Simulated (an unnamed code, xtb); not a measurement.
Final energies of [WF4(OH)]+ (drawn as [OH][W+]([F])([F])([F])[F]), multiplicity 1 in kcal/mol relative to the start "all coordinates scaled by 0.88", each level at its own relaxed geometry (xtb for GFN2-xTB, else the unnamed code in def2-TZVP with def2 ECPs; the unnamed code runs restricted). A star marks a level that ends at another structure (bonds, symmetry or shape) than PBE0. An optimiser finds the nearest stationary point, so a lower structure may exist.

The structure taken as zero, at PBE0/def2-TZVP with def2 ECPs:

```xyz
7

W     -0.1622    -0.3258    -0.0035
F      1.3859    -1.1652    -0.3234
F     -0.7384    -0.1288     1.6796
F     -1.2201     0.1442    -1.3687
F     -0.9709    -1.9493    -0.0212
O      0.6369     1.2788     0.0139
H      1.0688     2.1460     0.0233
```
Charge +1, spin multiplicity 1.

| start | ends at PBE0 as | GFN2-xTB | PBE | PBE0 |
|---|---|---|---|---|
| positions of F5 and O6 exchanged | lost O–H; formed F–H (bonds: 1 F–H, 4 F–W, 1 O–W) (Cs) | 58.3* | 4.3 | … |
| all coordinates scaled by 0.88 | same bonds (C3v) | 0.0 | 0.0 | 0.0 |

Estimate the withheld PBE0 energies.


- positions of F5 and O6 exchanged, PBE0: 3.0

* positions of F5 and O6 exchanged, GFN2-xTB: lost O–H; formed F–H (bonds: 1 F–H, 4 F–W, 1 O–W) (C3v); against PBE0: F–W 1.81/2.33 against 1.79/1.80/2.39 Å; sorted bond angles differing by up to 36°.

Spin–orbit coupling is left out, which matters for heavy atoms.
